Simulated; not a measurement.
Input (RPA@PBE/def2-TZVPP):

Input:
```yaml
crystal:
  periodic: [false, false, false]
  atoms:
    - {symbol: Y, position_ang: [-0.00000000, -0.00000000, -1.21210621]}
    - {symbol: Br, position_ang: [0.00000000, 0.00000000, 1.35063264]}
basis:
  gaussian:
    orbitals: def2-TZVPP
hamiltonian:
  xc: pbe
magnetization: {spin_polarized: false}
correlation: {method: rpa, electrons: outside_noble_gas}
```

End of the output:

```
integrals: 0.06 GiB planned
708 factors; integrals over basis functions are off by at most 7.2e-4 eV
mean field: 0.43 GiB planned
mean field evaluation 1: about -71078.4566 eV, gradient 1.6e1 eV
mean field evaluation 2: about -71078.4543 eV, gradient 1.6e1 eV
mean field evaluation 4: about -71079.1167 eV, gradient 7.6e0 eV
mean field evaluation 8: about -71079.2570 eV, gradient 4.4e-1 eV
mean field evaluation 16: about -71079.2575 eV, gradient 9.4e-5 eV
mean field evaluation 32: about -71075.4417 eV, gradient 1.8e1 eV
mean field evaluation 64: about -71074.6860 eV, gradient 2.4e1 eV
mean field -71079.25748079 eV, -2612.1145331680 hartree, gradient 3.3e-6 eV, S^2 0.000000; 6 other end points of the search recorded, 0 dependent functions left out; unrestricted orbitals would lower it
18 core orbitals not correlated
reference -71030.54972912 eV, -2610.3245563095 hartree; 5, 5 occupied and 81, 81 virtual orbitals, 708 factors
Total energy: -71040.85798397 eV, -2610.7033776880 hartree
```
